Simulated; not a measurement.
The geometry has D2d symmetry (within 0.05 Å) and had no frequency check at the DFT level, so a distortion to lower symmetry isn't ruled out.

Cartesian coordinates (Å):
```xyz
77

Si     0.0000     0.0000     0.0000
Si    -1.3604    -1.3514     1.3562
Si    -1.3603     1.3595    -1.3482
Si     1.3524    -1.3696    -1.3460
Si     1.3686     1.3612     1.3380
Si    -2.7517    -2.7343     0.0455
Si    -2.7243    -0.0065    -2.7036
Si    -2.7084     0.0224     2.7198
Si    -2.7349     2.7509    -0.0290
Si    -0.0208    -2.7270    -2.7009
Si     0.0050    -2.7067     2.7209
Si     0.0045     2.7067    -2.7216
Si     0.0117     2.7260     2.7017
Si     2.7351    -2.7519    -0.0257
Si     2.7087    -0.0133    -2.7188
Si     2.7255    -0.0029     2.7024
Si     2.7508     2.7358     0.0091
Si    -4.0791    -1.4664    -1.4384
Si    -4.0609     1.4936     1.4653
Si    -1.4925    -4.0709    -1.4376
Si    -1.4858    -1.4807    -4.0668
Si    -1.4535     1.4892     4.0760
Si    -1.4555     4.0797     1.4438
Si     1.4669    -4.0696     1.4666
Si     1.4763    -1.4573     4.0772
Si     1.4608     1.4489    -4.0864
Si     1.4851     4.0603    -1.4794
Si     4.0704    -1.4843     1.4515
Si     4.0702     1.4561    -1.4719
H     -3.5966     0.8740    -3.5713
H     -3.5812    -0.8529     3.5923
H      0.8549    -3.6059    -3.5668
H     -0.8758    -3.5735     3.5939
H     -0.8766     3.5784    -3.5893
H      0.8979     3.5994     3.5625
H      3.5765    -0.8998    -3.5848
H      3.6034     0.8785     3.5634
H     -4.7168    -2.4355    -2.4089
H     -5.1946    -0.7422    -0.7327
H     -5.1892     0.7802     0.7690
H     -4.6813     2.4683     2.4414
H     -2.4657    -4.6995    -2.4100
H     -0.7788    -5.1933    -0.7321
H     -2.4639    -2.4532    -4.6842
H     -0.7728    -0.7730    -5.1861
H     -2.4223     2.4680     4.6981
H     -0.7386     0.7781     5.1920
H     -2.4169     4.7212     2.4194
H     -0.7344     5.1924     0.7305
H      0.7442    -5.1911     0.7688
H      2.4356    -4.6992     2.4428
H      0.7653    -0.7347     5.1883
H      2.4471    -2.4298     4.7057
H      0.7403     0.7306    -5.1941
H      2.4340     2.4161    -4.7196
H      0.7777     5.1915    -0.7815
H      2.4543     4.6769    -2.4634
H      4.6951    -2.4520     2.4318
H      5.1957    -0.7769     0.7443
H      5.1888     0.7366    -0.7661
H      4.7037     2.4170    -2.4531
C     -3.8321    -3.8068     1.1940
H     -4.4965    -4.4672     0.6013
H     -4.4596    -3.1614     1.8415
H     -3.1913    -4.4381     1.8423
C      3.8368     3.8176     1.1435
H      4.4681     3.1776     1.7925
H      3.1990     4.4535     1.7902
H      4.4976     4.4738     0.5421
C     -3.8158     3.8301    -1.1706
H     -4.4521     3.1886    -1.8133
H     -3.1753     4.4567    -1.8237
H     -4.4717     4.4952    -0.5737
C      3.8083    -3.8392    -1.1669
H      3.1633    -4.4711    -1.8105
H      4.4688    -4.4995    -0.5697
H      4.4395    -3.2023    -1.8191
```
Charge 0, multiplicity 1.

Question: Give the HOMO, dipole moment and total energy at the level PBE0-D3(BJ)/def2-SVP // PBE-D3(BJ)/def2-SVP.

Answer: 
The HOMO comes out as -6.98 eV and the dipole moment is 0.000 e·Å. The total energy is -8568.4403 Ha.
